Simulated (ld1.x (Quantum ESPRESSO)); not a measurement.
# Cutoff test, sulfur, PAW

```json
{"Element": "sulfur", "Generator": "ld1.x (Quantum ESPRESSO) 7.5", "Type": "PAW", "Functional": "LDA (PZ)", "Relativity": "scalar-relativistic", "Frozen core": "[Ne]", "Valence charge": "6", "Reference configuration": "3s2 3p3 (charge +1)", "Partial waves": "3s (bound): rcut 1.10, rcutus 1.20 bohr; 3s channel at -0.9 Ry: rcut 1.10, rcutus 1.20 bohr; 3p (bound): rcut 1.45, rcutus 1.80 bohr; 3p channel at 4 Ry: rcut 1.45, rcutus 1.80 bohr; 3d channel at 0.15 Ry: rcut 1.00, rcutus 1.35 bohr", "Local potential": "all-electron potential smoothed inside 1.05 bohr (lloc = -1)", "Core correction": "Bessel-smoothed model core inside 1.00 bohr", "Augmentation charge": "PSQ, radius 0.90 bohr"}
```

The pseudo-atom Hamiltonian at the reference potential is diagonalised in spherical Bessel functions j_l(qr) that vanish at 20 bohr, with q² up to the cutoff. All-electron valence levels (Ry): 3s -2.0310, 3p -1.2409.

Task: How do the lowest levels (Ry) of each channel move with the cutoff, and are there ghosts?

Result:

```csv
cutoff (Ry),s #1,s #2,p #1,p #2,d #1,d #2,f #1,f #2,Σ f·Δε (mRy)
8,-2.0593,-0.4056,-1.1857,-0.2339,-0.2429,-0.0827,-0.0463,0.0552,222.2
12,-2.0615,-0.4066,-1.2268,-0.2405,-0.2608,-0.0868,-0.0463,0.0552,103.5
18,-2.0644,-0.4985,-1.2391,-0.2425,-0.2779,-0.0904,-0.0463,0.0552,72.3
25,-3.0088,-2.0183,-1.2408,-0.2429,-0.2875,-0.0923,-0.0463,0.0552,25.8
30,-4.5267,-2.0298,-1.2409,-0.2429,-0.2923,-0.0933,-0.0463,0.0552,2.6
40,-6.0894,-2.0304,-1.2409,-0.2429,-0.2970,-0.0941,-0.0463,0.0552,1.5
50,-6.4959,-2.0307,-1.2409,-0.2429,-0.2980,-0.0943,-0.0463,0.0552,0.6
60,-6.5829,-2.0309,-1.2409,-0.2429,-0.2981,-0.0943,-0.0463,0.0552,0.2
400,-6.6039,-2.0310,-1.2409,-0.2429,-0.2981,-0.0944,-0.0463,0.0552,0.0
```

Result: ghost state, extra bound levels that the all-electron valence spectrum of the same l lacks: s at -89.9 eV (a true bound ghost makes a file unfit for plane-wave use); 10 mRy is reached at 30 Ry and 1 mRy at 50 Ry.

Test run stopped at test 8 of 9 (negative rho).

The run behind this needed 1.7 s of wall time on one thread (processor not recorded).
